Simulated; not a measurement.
This geometry of CH7SSbSi (11 atoms, charge 0, multiplicity 1) is a first-order saddle point.

Method: RKS PBE0-D4/def2-SVP.

```xyz
11
Properties=species:S:1:pos:R:3
C -0.644 1.923 0.510
Si -0.605 0.230 -0.275
S 1.446 -0.541 -0.231
Sb 0.651 -3.117 -0.599
H -0.323 1.875 1.561
H 0.021 2.617 -0.026
H -1.666 2.333 0.478
H -0.968 0.254 -1.718
H -1.434 -0.761 0.473
H 2.292 -3.440 -1.003
H 1.295 -1.430 0.851
```

(1) Which two structures does it join? (They come from a converged band through this point; their orientation in space is the band's.)

(2) How far does it lie above each of them?

Results:

(1) Bonds broken: Sb4–H11. Bonds formed: S3–H11.

First end point:

```xyz
11
Properties=species:S:1:pos:R:3
C -0.688 2.103 0.359
Si -0.699 0.293 -0.117
S 1.298 -0.447 0.192
Sb 0.924 -2.773 -0.510
H -0.390 2.225 1.411
H 0.020 2.664 -0.270
H -1.690 2.540 0.228
H -1.108 0.118 -1.546
H -1.675 -0.472 0.722
H 2.422 -2.866 -1.346
H 1.651 -3.441 0.897
```

Last end point:

```xyz
11
Properties=species:S:1:pos:R:3
C -0.581 1.829 0.538
Si -0.617 0.142 -0.273
S 1.354 -0.819 -0.051
Sb 0.595 -3.226 -0.601
H -0.410 1.751 1.622
H 0.204 2.465 0.102
H -1.551 2.330 0.386
H -0.766 0.211 -1.748
H -1.621 -0.756 0.359
H 1.987 -3.280 -1.612
H 1.471 -0.705 1.300
```

(2) 40.7 kcal/mol above the first and 7.5 kcal/mol above the second. This is the barrier of this one path; another mechanism may lie lower. The orbitals stay closed-shell, which can raise the energy where a bond breaks towards radicals; this wasn't checked here.

Time of the run: 4.5 min on 2 threads of Arm Neoverse V2, on a shared host, peak memory 0.28 GiB.
